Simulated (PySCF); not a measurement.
One of the candidates below gave these computed data.

All candidates are C5H8FNSi.

- Triplet: lowest triplet excitation (Tamm–Dancoff): 4.29 eV [TDA CAM-B3LYP/def2-SVPD]
- Polarisability: 87.7 au [CAM-B3LYP/def2-SVPD]
- Rotational structure: rotational constants A, B, C: 3.008, 1.382, 1.058 GHz [GFN2-xTB]
- Dipole: 1.86 D [CAM-B3LYP/def2-SVPD]
- UV, strongest line: among the 8 lowest singlet transitions: S7 at 7.04 eV (176 nm, f = 0.078) [TDDFT CAM-B3LYP/def2-SVPD]
- UV, first state: lowest singlet excitation: 5.97 eV (208 nm, f = 0.001) [TDDFT CAM-B3LYP/def2-SVPD]

Electronic properties: PySCF, gas phase, density fitting. Levels stand in brackets. The structure is a single GFN2-xTB conformer in the gas phase; no vibrational or solvent corrections.

Question: Which candidate is it?
A. `C[C@H]([SiH3])/C(C#N)=C/F`
B. `C#C[C@@H]1C[Si@H](CF)N1`
C. `C[SiH2]n1cccc1F`

Answer: C. It is `C[SiH2]n1cccc1F`. Numbering: `[CH3:1][SiH2:2][n:3]1[cH:4][cH:5][cH:6][c:7]1[F:8]`. Its formula, C5H8FNSi, gives 3 degrees of unsaturation: 1 ring and 2 π bonds in the structure found (Kekulé form). The optimised geometry has point group C1 and is an asymmetric top.

The others, at the same levels:
- `C#C[C@@H]1C[Si@H](CF)N1` fails: its computed lowest triplet excitation (Tamm–Dancoff) is 5.33 eV (against 4.29 eV), strongest line among the 8 lowest singlet transitions is S7 at 7.32 eV (169 nm, f = 0.059) (against S7 at 7.04 eV) and rotational constant A is 3.923 GHz (against 3.008 GHz).
- `C[C@H]([SiH3])/C(C#N)=C/F` fails: its computed lowest triplet excitation (Tamm–Dancoff) is 3.55 eV (against 4.29 eV), strongest line among the 8 lowest singlet transitions is S1 at 5.91 eV (210 nm, f = 0.275) (against S7 at 7.04 eV) and static isotropic polarisability is 90.7 au (against 87.7 au).

Each candidate is one conformer, not necessarily the lowest. The conformers computed, where there is a choice (atom-mapped SMILES and torsion angles):
- `[CH3:1][SiH2:2][n:3]1[cH:4][cH:5][cH:6][c:7]1[F:8]`: C1–Si2–N3–C4 119°
- `[CH:1]#[C:2][C@@H:3]1[CH2:4][Si@H:5]([CH2:6][F:7])[NH:8]1`: C4–Si5–C6–F7 177°
- `[CH3:1][C@H:2]([SiH3:3])/[C:4]([C:5]#[N:6])=[CH:7]/[F:8]`: C1–C2–C4–C5 53°

Run times: 3 timed runs behind this (TDDFT CAM-B3LYP/def2-SVPD; inputs of 16 atoms) took 59 s to 2.1 min of wall time each, on one thread of Arm Neoverse V1 or Intel Xeon at 2.5 GHz (where recorded). Some hosts were shared with other jobs.
